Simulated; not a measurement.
Reaction (cleavage of the P–B bond): `C#CBP` + H₂Te → `P[TeH]` + `BC#C`

Program: an electronic-structure code. Geometries: PBE0-D4/def2-TZVP. ΔE: electronic, gas phase. CCSD(T)/CBS is the MP2 limit (def2-TZVPP, def2-QZVPP) plus CCSD(T) − MP2 in def2-TZVPP, frozen cores. DFT in def2-TZVPP. B3LYP here is the variant with VWN-RPA as its local correlation; programs differ in this. HSE06 is defined as in plane-wave codes. Elements past krypton have def2 core potentials. For Te outer-core shells are correlated without core-valence functions, which leaves a few kJ/mol of doubt a bond. Each species was taken in one conformer, which may not be the lowest.

```csv
level,ΔE (kJ/mol),difference from CCSD(T)/CBS
LDA (SPW92),17.8,20.9
PBE-D4,5.0,8.1
revPBE-D4,3.8,6.9
BLYP-D4,-1.4,1.7
r2SCAN-D4,5.5,8.6
B97M-V,11.2,14.3
PBE0-D4,2.7,5.8
r2SCAN0-D4,2.6,5.7
HSE06-D4,2.4,5.5
BHLYP-D4,-5.9,-2.8
CAM-B3LYP-D4,2.4,5.5
ωB97X-V,1.5,4.6
ωB97M-V,-1.4,1.7
B2PLYP,-1.0,2.1
PBE-QIDH,1.7,4.8
revPBE,1.6,4.7
BLYP,-1.5,1.6
r2SCAN,5.2,8.3
PBE0,2.6,5.7
B3LYP,-2.0,1.1
r2SCANh,4.0,7.1
r2SCAN0,2.3,5.4
HSE06,2.4,5.5
CAM-B3LYP,2.4,5.5
LC-ωPBE,5.9,9.0
RPA@PBE/def2-TZVPP,2.4,5.5
HF/def2-SVP,-1.8,1.3
MP2/def2-SVP,14.5,17.6
CCSD/def2-SVP,14.0,17.1
CCSD(T)/def2-SVP,16.3,19.4
HF/def2-TZVPP,-9.9,-6.8
MP2/def2-TZVPP,-0.6,2.5
SCS-MP2/def2-TZVPP,-3.1,0.0
CCSD/def2-TZVPP,3.1,6.2
CCSD(T)/def2-TZVPP,4.5,7.6
HF/def2-QZVPP,-10.7,-7.6
MP2/def2-QZVPP,-5.3,-2.2
SCS-MP2/def2-QZVPP,-7.1,-4.0
HF/CBS(def2),-10.8,-7.7
MP2/CBS(def2),-8.2,-5.1
CCSD(T)/CBS,-3.1,0
```

Largest T1 diagnostic among the species: 0.017.

Leaving LDA and LC-ωPBE aside and taking each functional with its dispersion term where it has one, the values spread over 17.1 kJ/mol, from BHLYP-D4 to B97M-V. LDA lies +12.8 kJ/mol from PBE without D4. In def2-TZVPP, CCSD(T) changes the Hartree–Fock value by +14.4 kJ/mol (the triples alone add +1.4 kJ/mol) and MP2 changes it by +9.3 kJ/mol. At CCSD(T), def2-SVP lies +19.4 kJ/mol from the extrapolated value and def2-TZVPP +7.6 kJ/mol.

CCSD(T)/CBS has its own doubt, a few kJ/mol and more with outer-core shells, so smaller differences from it don't rank the levels.

Wall-clock times of runs on species here (3 to 8 atoms): CCSD(T)/def2-SVP single point (4 runs), 0.25 to 1.9 s each; PBE0-D4/def2-TZVPP single point (4 runs), 0.25 to 2.5 s each; B3LYP-D4/def2-TZVPP single point (4 runs), 0.35 to 3.8 s each; r2SCAN-D4/def2-TZVPP single point (4 runs), 0.6 to 4.7 s each; wB97M-V/def2-TZVPP single point (4 runs), 0.95 to 11 s each; PBE0-D4/def2-TZVP vibrational analysis (3 runs), 1.5 to 94 s each. They ran on 2 threads of Arm Neoverse V1 (where recorded). Some hosts were shared with other jobs. The program was a development build.
